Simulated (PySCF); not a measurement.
**Core binding energy against partial charge**

Species: C4H5Br.
Numbering: `[CH2:1]=[C:2]1[CH2:3][C@H:4]1[Br:5]`

Binding energies: delta-SCF UKS SCAN, pcX-2 on the ionised atom, pcseg-1 elsewhere, spin-free X2C (PySCF). Charges: PBE0/pcSseg-1 ground-state density, for the ionised atom.

```
atom                      environment  C 1s (eV)  Mulliken (e)  IAO (e)  Hirshfeld (e)  ESP (e)
  C1             terminal =CH2 carbon     290.52        -0.120   -0.305         -0.091   -0.532
  C2  fully substituted alkene carbon     290.95        -0.175   +0.007         -0.014   +0.239
  C3                   allylic carbon     291.13        -0.122   -0.290         -0.087   -0.295
  C4                  sp3 C–Br carbon     291.93        -0.230   -0.196         -0.036   -0.336
```

Task: How well does each charge scheme correlate with the binding energies over these sites?

Result: Hirshfeld: r = 0.45, slope 6.9 eV per e; IAO: r = 0.12, slope 0.5 eV per e; ESP: r = 0.03, slope 0.1 eV per e; Mulliken: r = -0.84, slope -9.5 eV per e. On 4 points no scheme stands out.

Task: The point-charge model writes a binding energy as kq + V + constant, with V the potential of the other atoms' charges at the site. What does it give with the Mulliken charges?

Result: V = Σ 14.40 eV Å × q/r over all other atoms: +1.43 eV at C1, -0.31 eV at C2, +1.33 eV at C3, +1.14 eV at C4. Fitting binding energy − V to q gives k = -14.2 eV per e and leaves an rms residual of 0.55 eV, against 0.27 eV for the fit on q alone. The model has no term for differences in relaxation between sites.

Geometry: PBE0-D3(BJ)/def2-SVP; no solvent, vibrations or thermal averaging.

Cost: of two timed runs behind this (inputs of 10 atoms), the shorter took 20 s of wall time and the longer 58 s, on one thread (processor not recorded). For example: PBE0/pcSseg-1 NMR shielding, 20 s.
